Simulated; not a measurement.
Results of a calculation; reference values are marked as such.
All-electron atom: Es75+ in [Ar] 3d6.

Level of theory: scalar-relativistic Kohn-Sham, PBE, spin-unpolarised, spherical densities, point nucleus (a radial shooting solver on a logarithmic mesh with Libxc functionals).

Energy parts (Ry):
total: -55263.9114
kinetic: 69874.7609
electron-nucleus: -130898.0124
Hartree: 6388.1778
exchange-correlation: -628.8377

Orbitals (lengths in bohr, moments of r in powers of bohr; r(max) is where P^2 peaks):
orbital	occ.	eigenvalue (Ry)	r(max)	<r^2>	<r^4>
1s	2	-10678.26	0.007034	0.0002102	1.299e-07
2s	2	-2395.522	0.04278	0.003086	0.00001680
2p	6	-2012.496	0.03745	0.002880	0.00001655
3s	2	-897.7960	0.1197	0.01870	0.0005204
3p	6	-790.4922	0.1235	0.02024	0.0006279
3d	6	-717.1051	0.1003	0.01646	0.0004536

The highest occupied level is 3d at -9756.7 eV. For comparison, the ionisation energy in NIST's Atomic Spectra Database is 9720 eV (theoretical). In exact Kohn-Sham theory the highest level is minus the ionisation energy, but local and semilocal functionals leave it too shallow, through self-interaction and a potential that decays too fast; potentials with the right tail come closer. The density falls to 0.001 e/bohr^3 at r = 0.45 bohr.

Beside tabulated values, note that spin-unpolarised runs miss the spin-polarisation part of the exchange energy of open shells, and scalar-relativistic runs lack spin-orbit coupling.

Run time: the run behind this needed 0.08 s (wall time) on one thread (processor not recorded).
